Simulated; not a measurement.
Born–Oppenheimer molecular dynamics of ClFH6Si2 (10 atoms, charge 0, multiplicity 1). It starts at the highest image of a converged band, a first-order saddle point between two minima.

The calculation used an electronic-structure code, RKS PBE0-D4/def2-SVP.

- ensemble: NVE (velocity Verlet)
- time step: 0.5 fs
- steps asked: 200
- starting velocities drawn for: 300 K
- seed: 6067

Frames 1 fs apart, positions in Å, forces in eV/Å.

Velocities at 10 fs (Å/ps):

```
Si -1.35 -2.71 -1.14
F 2.00 0.20 0.44
H 8.71 -2.34 16.20
H -4.74 3.91 -7.49
Si -1.07 -0.42 3.09
H 2.18 -8.05 -6.70
Cl 0.77 2.66 -1.68
H -12.65 -6.62 3.07
H 10.16 6.50 3.21
H -0.78 -3.68 -11.82
```

```xyz
10
Properties=species:S:1:pos:R:3:forces:R:3 time_fs=10 energy_less_start_eV=0.200 T=107
Si -0.720 0.600 -0.192 1.20 0.15 0.03
F 0.766 2.007 -0.032 -0.40 0.87 1.43
H -1.601 0.523 -1.320 -1.11 -0.02 -0.50
H -1.296 1.519 0.847 -0.06 -0.05 -0.13
Si 0.074 -1.377 0.732 0.04 -0.56 -0.58
H 1.342 1.731 -0.744 0.27 -0.55 -0.93
Cl 0.923 0.423 -2.020 0.04 -0.30 0.11
H -0.107 -2.500 -0.289 0.08 0.46 0.43
H -0.579 -1.728 2.011 -0.32 -0.07 0.21
H 1.505 -1.195 1.065 0.27 0.08 -0.08
10
Properties=species:S:1:pos:R:3:forces:R:3 time_fs=11 energy_less_start_eV=0.204 T=104
Si -0.721 0.598 -0.193 1.41 0.26 0.32
F 0.768 2.007 -0.031 -0.15 0.69 1.08
H -1.598 0.521 -1.307 -1.29 -0.05 -0.78
H -1.301 1.522 0.839 -0.05 -0.07 -0.12
Si 0.073 -1.378 0.735 0.04 -0.58 -0.69
H 1.345 1.720 -0.754 -0.02 -0.44 -0.60
Cl 0.924 0.426 -2.022 0.05 -0.29 0.11
H -0.119 -2.504 -0.284 0.09 0.48 0.46
H -0.571 -1.722 2.016 -0.36 -0.09 0.29
H 1.506 -1.198 1.052 0.30 0.08 -0.07
10
Properties=species:S:1:pos:R:3:forces:R:3 time_fs=12 energy_less_start_eV=0.183 T=124
Si -0.722 0.595 -0.194 1.42 0.36 0.37
F 0.769 2.008 -0.030 0.14 0.44 0.63
H -1.607 0.518 -1.300 -1.27 -0.07 -0.81
H -1.307 1.525 0.830 -0.05 -0.08 -0.09
Si 0.072 -1.378 0.738 0.06 -0.53 -0.66
H 1.348 1.706 -0.771 -0.38 -0.28 -0.19
Cl 0.925 0.428 -2.023 0.06 -0.27 0.11
H -0.131 -2.504 -0.274 0.09 0.44 0.41
H -0.565 -1.716 2.023 -0.35 -0.08 0.30
H 1.509 -1.201 1.040 0.28 0.07 -0.07
10
Properties=species:S:1:pos:R:3:forces:R:3 time_fs=13 energy_less_start_eV=0.144 T=161
Si -0.722 0.592 -0.195 1.22 0.45 0.17
F 0.771 2.009 -0.028 0.35 0.20 0.23
H -1.628 0.514 -1.302 -1.03 -0.07 -0.59
H -1.313 1.528 0.819 -0.04 -0.08 -0.06
Si 0.070 -1.379 0.741 0.11 -0.43 -0.50
H 1.347 1.688 -0.789 -0.65 -0.14 0.15
Cl 0.926 0.431 -2.025 0.07 -0.24 0.12
H -0.141 -2.500 -0.261 0.07 0.32 0.31
H -0.564 -1.712 2.033 -0.30 -0.06 0.23
H 1.515 -1.203 1.026 0.21 0.06 -0.06
10
Properties=species:S:1:pos:R:3:forces:R:3 time_fs=14 energy_less_start_eV=0.104 T=199
Si -0.722 0.590 -0.196 0.88 0.50 -0.20
F 0.773 2.010 -0.027 0.44 0.00 -0.03
H -1.659 0.510 -1.309 -0.65 -0.07 -0.21
H -1.319 1.529 0.809 -0.04 -0.08 -0.03
Si 0.070 -1.380 0.743 0.19 -0.28 -0.23
H 1.341 1.669 -0.806 -0.79 -0.03 0.36
Cl 0.926 0.433 -2.026 0.06 -0.22 0.13
H -0.151 -2.492 -0.244 0.04 0.15 0.15
H -0.565 -1.708 2.045 -0.22 -0.02 0.12
H 1.523 -1.204 1.012 0.10 0.04 -0.06
10
Properties=species:S:1:pos:R:3:forces:R:3 time_fs=15 energy_less_start_eV=0.080 T=223
Si -0.722 0.588 -0.197 0.47 0.53 -0.60
F 0.776 2.011 -0.025 0.42 -0.14 -0.16
H -1.696 0.505 -1.318 -0.21 -0.06 0.19
H -1.326 1.530 0.798 -0.04 -0.06 0.01
Si 0.069 -1.381 0.745 0.27 -0.10 0.10
H 1.326 1.650 -0.820 -0.77 0.07 0.45
Cl 0.927 0.436 -2.028 0.03 -0.21 0.14
H -0.161 -2.484 -0.227 0.00 -0.07 -0.04
H -0.568 -1.704 2.058 -0.13 0.03 -0.03
H 1.532 -1.205 0.997 -0.03 0.02 -0.06
10
Properties=species:S:1:pos:R:3:forces:R:3 time_fs=16 energy_less_start_eV=0.077 T=226
Si -0.721 0.586 -0.198 0.07 0.52 -0.94
F 0.778 2.012 -0.023 0.33 -0.23 -0.18
H -1.735 0.500 -1.325 0.19 -0.05 0.53
H -1.333 1.530 0.787 -0.03 -0.04 0.05
Si 0.068 -1.383 0.748 0.35 0.10 0.41
H 1.305 1.632 -0.829 -0.64 0.14 0.44
Cl 0.928 0.438 -2.029 -0.03 -0.23 0.13
H -0.170 -2.475 -0.209 -0.05 -0.29 -0.23
H -0.572 -1.700 2.071 -0.03 0.08 -0.17
H 1.541 -1.206 0.982 -0.15 -0.01 -0.05
10
Properties=species:S:1:pos:R:3:forces:R:3 time_fs=17 energy_less_start_eV=0.090 T=214
Si -0.720 0.584 -0.199 -0.27 0.49 -1.17
F 0.781 2.013 -0.022 0.18 -0.25 -0.10
H -1.773 0.494 -1.327 0.51 -0.04 0.75
H -1.341 1.530 0.776 -0.01 -0.02 0.08
Si 0.067 -1.384 0.750 0.41 0.26 0.66
H 1.277 1.615 -0.835 -0.42 0.20 0.36
Cl 0.929 0.440 -2.031 -0.11 -0.26 0.12
H -0.180 -2.470 -0.194 -0.09 -0.46 -0.38
H -0.577 -1.695 2.082 0.05 0.11 -0.29
H 1.548 -1.207 0.966 -0.24 -0.03 -0.03
10
Properties=species:S:1:pos:R:3:forces:R:3 time_fs=18 energy_less_start_eV=0.108 T=197
Si -0.719 0.583 -0.201 -0.53 0.44 -1.28
F 0.784 2.014 -0.020 0.00 -0.23 0.05
H -1.806 0.487 -1.322 0.74 -0.04 0.86
H -1.348 1.529 0.767 0.01 0.00 0.10
Si 0.067 -1.385 0.753 0.43 0.35 0.77
H 1.245 1.600 -0.836 -0.15 0.24 0.21
Cl 0.930 0.442 -2.032 -0.20 -0.30 0.10
H -0.191 -2.469 -0.182 -0.11 -0.55 -0.46
H -0.581 -1.689 2.090 0.11 0.13 -0.36
H 1.553 -1.208 0.950 -0.30 -0.04 0.00
10
Properties=species:S:1:pos:R:3:forces:R:3 time_fs=19 energy_less_start_eV=0.120 T=185
Si -0.719 0.581 -0.203 -0.71 0.38 -1.28
F 0.787 2.014 -0.018 -0.17 -0.16 0.24
H -1.831 0.481 -1.309 0.86 -0.05 0.85
H -1.356 1.528 0.758 0.04 0.01 0.12
Si 0.066 -1.386 0.756 0.40 0.35 0.73
H 1.212 1.587 -0.836 0.13 0.26 0.04
Cl 0.930 0.444 -2.034 -0.29 -0.35 0.07
H -0.203 -2.473 -0.175 -0.11 -0.53 -0.44
H -0.584 -1.682 2.095 0.15 0.14 -0.37
H 1.555 -1.209 0.934 -0.31 -0.05 0.03
10
Properties=species:S:1:pos:R:3:forces:R:3 time_fs=20 energy_less_start_eV=0.123 T=182
Si -0.719 0.580 -0.206 -0.79 0.32 -1.17
F 0.789 2.015 -0.017 -0.32 -0.08 0.43
H -1.849 0.474 -1.288 0.89 -0.06 0.74
H -1.363 1.528 0.750 0.08 0.02 0.13
Si 0.066 -1.387 0.759 0.33 0.26 0.54
H 1.180 1.576 -0.835 0.39 0.27 -0.13
Cl 0.931 0.446 -2.035 -0.38 -0.39 0.05
H -0.215 -2.482 -0.172 -0.08 -0.39 -0.32
H -0.586 -1.673 2.097 0.16 0.13 -0.33
H 1.554 -1.211 0.918 -0.27 -0.06 0.06
10
Properties=species:S:1:pos:R:3:forces:R:3 time_fs=21 energy_less_start_eV=0.120 T=184
Si -0.719 0.579 -0.209 -0.77 0.26 -0.95
F 0.792 2.015 -0.015 -0.42 -0.02 0.56
H -1.858 0.466 -1.260 0.80 -0.08 0.54
H -1.369 1.528 0.744 0.12 0.02 0.14
Si 0.066 -1.387 0.762 0.21 0.11 0.24
H 1.152 1.568 -0.836 0.59 0.28 -0.26
Cl 0.932 0.448 -2.036 -0.46 -0.42 0.02
H -0.229 -2.495 -0.172 -0.03 -0.19 -0.15
H -0.586 -1.663 2.096 0.14 0.11 -0.23
H 1.551 -1.214 0.903 -0.18 -0.07 0.09
```

Of the whole run (100 fs, mean temperature of the second half 903 K): The conserved energy stayed within 0.11 meV per atom of its start (net change 0.056 meV per atom), so the integration is sound. The kinetic energy rose, since the run started high on the potential surface and went downhill. It ends in pieces (ClH5Si2 + FH), so much of that is their flight and rotation, not heat. A run of 0.1 ps of so small a system gives no equilibrium averages. The orbitals stay closed-shell, which can raise the energy where a bond breaks towards radicals; this wasn't checked here.

The run took 8.4 min on 2 threads of Intel(R) Xeon(R) Platinum 8488C (Sapphire Rapids), on a shared host, peak memory 0.23 GiB.
